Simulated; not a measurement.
Reactions of C3H5NO, SMILES `N#CCCO`.

Program: an electronic-structure code. Geometries: PBE0-D4/def2-TZVP. ΔE: electronic, gas phase. CCSD(T)/CBS is the MP2 limit (def2-TZVPP, def2-QZVPP) plus CCSD(T) − MP2 in def2-TZVPP, frozen cores. This one scheme is used for every species. Functionals use def2-TZVPP. Each species was taken in one conformer, which may not be the lowest.

```
                                       reaction  MP2/CBS(def2) (kcal/mol)  PBE-D4 (kcal/mol)  CCSD(T)/CBS(def2) (kcal/mol)
                        `N#CCCO` → `CC1(O)C=N1`                      34.2               29.0                          34.3
                          `N#CCCO` → `N=CC1CO1`                      32.8               24.1                          31.1
             `N#CCCO` + CH₃OH → `COCCC#N` + H₂O                      -4.3               -2.9                          -3.7
          `N#CCCO` + `CNC` → `CN(C)CO` + `CC#N`                      -3.3               -3.5                          -3.1
    `N#CCCO` + `C[SiH3]` → `OCCC[SiH3]` + `C#N`                       9.5               11.7                           9.3
               `N#CCCO` + H–F → `N#CCF` + CH₃OH                      23.6               18.4                          21.2
          `N#CCCO` + `O=CO` → `N#COC=O` + `CCO`                      28.7               24.8                          27.9
           `N#CCCO` + `CCO` → `CCOCC#N` + CH₃OH                      15.0               13.4                          14.1
`N#CCCO` + `C1=CCCCC1` → `N#CC1C=CCCC1` + `CCO`                      -2.2               -0.9                          -1.6
    `N#CCCO` + `N[SiH3]` → `OCCN[SiH3]` + `C#N`                      14.5               14.8                          13.7
```

Largest T1 diagnostic: 0.017, for `N#COC=O`.

Wall times of runs on species here (2 to 17 atoms): PBE-D4/def2-TZVPP single point (22 runs), 0.2 to 17 s each on 2 to 4 threads, plus one NVIDIA H100 GPU for 3 of the runs; PBE0-D4/def2-TZVP vibrational analysis (18 runs), 0.8 s to 3.7 min each on 2 to 4 threads, plus one NVIDIA H100 GPU for one of the runs. They ran on various AMD EPYC, Arm Neoverse and Intel Xeon processors (where recorded). Some hosts and some GPUs were shared with other jobs. The program was a development build.
